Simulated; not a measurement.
Starting geometry of a relaxation: [disilylmethane]+ (intended: bonds 2 C–H, 2 C–Si, 6 H–Si), bond Si1-H4 stretched by 0.9 A.

```xyz
11

Si     1.3687     0.7531     0.0230
C      0.1541    -0.7019    -0.1198
Si    -1.6739    -0.2214     0.0807
H      3.5913    -0.0154    -0.2493
H      1.0759     1.7418    -1.0169
H      1.2381     1.3748     1.3424
H      0.4085    -1.4519     0.6297
H      0.2903    -1.1846    -1.0880
H     -2.0458     0.7420    -0.9575
H     -1.8834     0.3749     1.4017
H     -2.5237    -1.4110    -0.0459
```
Charge +1, spin multiplicity 2.

Calculation: PBE0/def2-TZVP, unrestricted as run.

After 14 energy evaluations the energy has fallen by 39.2 kcal/mol and the intended bonds are there. Against the start: Newly counted as bonds: Si1–H4 (2.37 → 1.50 Å). The end point (C2v): first-order saddle, 122i cm⁻¹. The lowest imaginary mode moves mainly H11, H4, H10, H5, H6. The symmetry of the start probably held the run here.
Displaced along the imaginary mode, the structure relaxes by a further 0.58 kcal/mol and now the bonds are those of the previous point (now against before: another conformation, H–Si–C–Si torsions 42/84/158° against 64/180°). The end point (C2): minimum.

Final geometry:
```xyz
11

Si     1.2690     0.7533     0.1264
C      0.2658    -0.9170    -0.1609
Si    -1.4810    -0.0220     0.0019
H      2.4734     0.1678    -0.5461
H      0.6560     1.8679    -0.6236
H      1.3862     0.9737     1.5767
H      0.5367    -1.6224     0.6255
H      0.3309    -1.3703    -1.1507
H     -1.8274     0.5487    -1.3095
H     -1.4716     0.9456     1.1174
H     -2.1379    -1.3250     0.3428
```

Another start of this set ends 18.6 kcal/mol lower at this level (CH5Si + H3Si, closest contact Si···Si 2.67 Å; Cs). At the end point <S²> = 0.76. Bonds are judged by distance (1.2 times the sum of covalent radii, 1.32 for bridging hydrogen, 1.5 where pieces are held stiffly; atoms across a flat four-ring of two O, N, S or halogen bridges, and doubly bridged s-block atoms, are not joined).
